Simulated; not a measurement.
Total energies of CH₆OSSi₂ (`CS[Si]O[SiH3]`).

```csv
atom,x (Å),y (Å),z (Å)
C1,-0.992,-1.228,1.583
S2,-2.200,-1.216,0.232
Si3,-1.396,-0.070,-1.386
O4,0.072,0.392,-0.779
Si5,1.400,1.264,-1.213
H6,-0.103,-0.669,1.298
H7,-0.727,-2.261,1.803
H8,-1.448,-0.776,2.463
H9,1.563,2.387,-0.258
H10,1.243,1.797,-2.591
H11,2.589,0.379,-1.151
```

Total charge 0; spin multiplicity 1. Geometry: relaxed with PBE0-D4/def2-TZVP. It is one conformer, not always the lowest. Basis def2-TZVPP.

RPA on PBE orbitals: Hartree–Fock energy of these orbitals -1091.71952 Eh, correlation -1.38874 Eh (frozen core).

| functional | energy without D4 (Eh) | D4 term (kJ/mol) |
| --- | --- | --- |
| r2SCAN | -1094.13267 | -7.2 |
| r2SCAN0 | -1094.10520 | -8.6 |

(1) Give the same for LDA (SPW92), PBE, revPBE, BLYP, B97M-V, PBE0, B3LYP, r2SCANh, HSE06 (plane-wave form), BHLYP, CAM-B3LYP, LC-ωPBE, ωB97X-V, ωB97M-V, B2PLYP, PBE-QIDH. (Estimate.)

B3LYP takes the VWN-RPA correlation (the form of Gaussian; ORCA's B3LYP/G). HSE06 is the plane-wave form, built on full-range PBE exchange. The double hybrids freeze the cores in their second-order part.

## Answers

(1) The program gave:
| functional | energy without D4 (Eh) | D4 term (kJ/mol) |
| --- | --- | --- |
| LDA (SPW92) | -1089.65494 | – |
| PBE | -1093.66473 | -29.1 |
| revPBE | -1094.04044 | -81.1 |
| BLYP | -1094.23571 | -62.9 |
| B97M-V | -1094.00712 | – |
| PBE0 | -1093.75941 | -24.9 |
| B3LYP | -1094.34253 | -47.3 |
| r2SCANh | -1094.12113 | -7.8 |
| HSE06 (plane-wave form) | -1093.73307 | -23.5 |
| BHLYP | -1094.21590 | -38.8 |
| CAM-B3LYP | -1094.25297 | -25.7 |
| LC-ωPBE | -1093.89936 | – |
| ωB97X-V | -1094.08544 | – |
| ωB97M-V | -1094.16965 | – |
| B2PLYP | -1093.82489 | – |
| PBE-QIDH | -1093.48836 | – |

LC-ωPBE has ω = 0.4 bohr⁻¹.

Wall-clock times of runs on this molecule (11 atoms): PBE0-D4/def2-TZVPP single point, 2.9 s; B97M-V/def2-TZVPP single point, 6 s; wB97X-V/def2-TZVPP single point, 6.5 s; wB97M-V/def2-TZVPP single point, 8.5 s; PBE0-D4/def2-TZVP relaxation, 46 s; PBE0-D4/def2-TZVP vibrational analysis, 2.1 min. They ran on 4 threads of Intel Xeon Platinum 8488C. The hosts were shared, and the program was a development build.
